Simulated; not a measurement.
## A geometry optimisation of CSZn2 with PBE0-D3(BJ)/def2-SVP

The starting geometry of this gas-phase singlet was optimised with GFN2-xTB.

| atom | x (Å) | y (Å) | z (Å) |
| --- | --- | --- | --- |
| C | -0.1747 | -0.7870 | 0.1466 |
| S | 1.2387 | -0.5062 | -0.5131 |
| Zn | -1.3431 | 0.9763 | 0.6988 |
| Zn | -1.8824 | -0.8074 | -1.2180 |

Predict what becomes of its bonds when it is optimised with PBE0-D3(BJ)/def2-SVP.

It keeps its bonds.

The energy falls by 0.17 eV over 7 steps:

```
step  E − E(last) (eV)
   1             0.170
   2             0.051
   3             0.010
   4             0.001
   5             0.000
   6             0.000
   7             0.000
```

Final geometry (Å):

```yaml
atoms:
  - { symbol: C, position_ang: [-0.0691, -0.6428, -0.0174] }
  - { symbol: S, position_ang: [1.4418, -0.6528, -0.4335] }
  - { symbol: Zn, position_ang: [-1.5019, 0.9623, 0.7246] }
  - { symbol: Zn, position_ang: [-2.0323, -0.7909, -1.1593] }
```

No frequencies were run, so the end isn't proven a minimum. Run with an electronic-structure code, 7.8 s on 2 threads of Intel(R) Xeon(R) 6975P-C (Granite Rapids), on a shared host.
